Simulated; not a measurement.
CH2OS, SMILES `O[C]S` (charge 0, multiplicity 1).

Cartesian coordinates (Å):
```xyz
5

O     -1.3821     0.3366    -0.0242
C     -0.1373     0.7373    -0.0484
S      0.9738    -0.6041     0.0411
H     -1.5301    -0.6270     0.0386
H      2.0757     0.1571    -0.0070
```
Charge 0, multiplicity 1.

Frozen-core energies in 6-31g from the program at a geometry from PBE0-D3(BJ)/def2-TZVP; the HF reference has <S^2> = 0.00 and the T1 diagnostic is 0.020.

| level | energy (Ha) | difference from CCSDTQ (mHa) |
|---|---|---|
| HF | -511.20813 | 285.50 |
| MP2 | -511.46109 | 32.54 |
| CCSD | -511.48402 | 9.60 |
| CCSD(T) | -511.49207 | 1.56 |
| CCSDT | -511.49285 | 0.78 |
| CCSDT(Q) | -511.49370 | -0.08 |
| CCSDTQ | -511.49363 | 0.00 |
